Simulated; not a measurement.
Energy difference R1 + R2 → P1, each structure at its B3LYP-D3(BJ)/def2-TZVP stationary point, reached from a drawn start; harmonic modes at that level show minima.
P1, CH5O (SMILES C.[OH]) (charge 0, multiplicity 2):
```xyz
7

C     -0.2076    -0.1007    -0.8272
H      0.8523    -0.3485    -0.8709
H     -0.3401     0.9762    -0.9252
H     -0.7279    -0.6037    -1.6413
H     -0.6260    -0.4376     0.1227
O      0.2581    -0.0997     2.2703
H      0.7910     0.6143     1.8713
```
R1: CH4 (SMILES C), charge 0, multiplicity 1.
R2, OH (SMILES [OH]) (charge 0, multiplicity 2):
```xyz
2

O      0.00000     0.00000     0.48836
H      0.00000     0.00000    -0.48836
```

P less R. No zero-point or thermal terms; singlets are restricted closed shells; open shells are unrestricted; no spin–orbit coupling. One arrangement of each flexible species, with no search for the lowest. No counterpoise correction.

Correlated levels freeze the cores.

Programs: an electronic-structure code (Gaussian orbitals). All values are computed, each at the level named.

Total energies in hartree:

| structure | PBE/def2-TZVPPD | r2SCAN/def2-TZVPPD | CCSD(T)/aug-cc-pVDZ |
|---|---|---|---|
| P1 | -116.151719 | -116.234641 | -115.980919 |
| R1 | -40.464311 | -40.500906 | -40.395362 |
| R2 | -75.685571 | -75.732049 | -75.584072 |

Q: Work out the reaction energy at each level in meV (1 hartree = 27211.38625 meV), and say how far PBE/def2-TZVPPD lies from CCSD(T)/aug-cc-pVDZ.

A: 
- PBE/def2-TZVPPD: (-116.151719) − (-40.464311) − (-75.685571) = -0.001837 hartree = -50.0 meV
- r2SCAN/def2-TZVPPD: (-116.234641) − (-40.500906) − (-75.732049) = -0.001686 hartree = -45.9 meV
- CCSD(T)/aug-cc-pVDZ: (-115.980919) − (-40.395362) − (-75.584072) = -0.001485 hartree = -40.4 meV
PBE/def2-TZVPPD less CCSD(T)/aug-cc-pVDZ: -9.6 meV. CCSD(T)/aug-cc-pVDZ is the level counted from, the highest shown, and no exact or measured value.

The program is a first-principles code.
